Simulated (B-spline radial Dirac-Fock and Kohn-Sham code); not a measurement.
# Pu²⁺ 3p3/2: cross section and angular parameters

System: the Pu²⁺ ion, configuration 1s2 2s2 2p6 3s2 3p6 3d10 4s2 4p6 4d10 4f14 5s2 5p6 5d10 5f6 6s2 6p6; threshold 4563.8 eV (orbital energy of the model). Model: Dirac-Hartree-Slater photoionisation with a Latter tail; cross sections with all multipoles, angular parameters from the dipole term and its interference with E2. Program: a radial B-spline solver.

For linearly polarised light dσ/dΩ = σ/(4π) [1 + β P₂(cos θ) + (δ + γ cos²θ) sin θ cos φ], with θ from the polarisation vector and φ the angle between the beam and the projection of the electron momentum on the plane normal to the polarisation.

| hν (eV) | σ (kb) | β | γ | δ |
| --- | --- | --- | --- | --- |
| 5550 | 48.9 | 1.165 | 0.284 | 0.054 |
| 6000 | ? | ? | ? | ? |
| 6820 | 33.3 | 1.443 | 0.012 | 0.017 |
| 9290 | 17.9 | 1.627 | -0.065 | 0.025 |
| 9820 | 15.9 | 1.647 | -0.036 | 0.027 |
| 12600 | 9.15 | 1.707 | 0.219 | 0.040 |

Q: Give the values at 6000 eV.

A: σ = 42.4 kb, β = 1.298, γ = 0.170, δ = 0.031.

Values without a named source are computed, but for edge energies of neutral atoms, which are taken from tables.
